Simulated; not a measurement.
Input:

Input:
```yaml
crystal:
  periodic: [false, false, false]
  atoms:
    - {symbol: N, position_ang: [-1.09895445, 0.24210559, 0.04933160]}
    - {symbol: C, position_ang: [0.18292093, 0.38685930, -0.06554635]}
    - {symbol: O, position_ang: [1.06504916, -0.54321309, -0.00639096]}
    - {symbol: H, position_ang: [-1.55012573, -0.65357977, 0.20314888]}
    - {symbol: H, position_ang: [-1.70318167, 1.05336799, -0.01456906]}
    - {symbol: H, position_ang: [0.59089722, 1.37957484, -0.22917117]}
    - {symbol: H, position_ang: [0.73717246, -1.44955323, 0.13967593]}
basis:
  gaussian:
    orbitals: aug-cc-pVDZ
total_charge: 1
magnetization: {spin_polarized: false}
correlation: {method: ccsd_t, electrons: outside_noble_gas}
output: {forces: true}
```

Q: What final total energy does it print?

A: -169.83233 Eh (CCSD(T)/aug-cc-pVDZ). The basis has 105 functions. The run takes about 28 core-seconds (a rough figure).
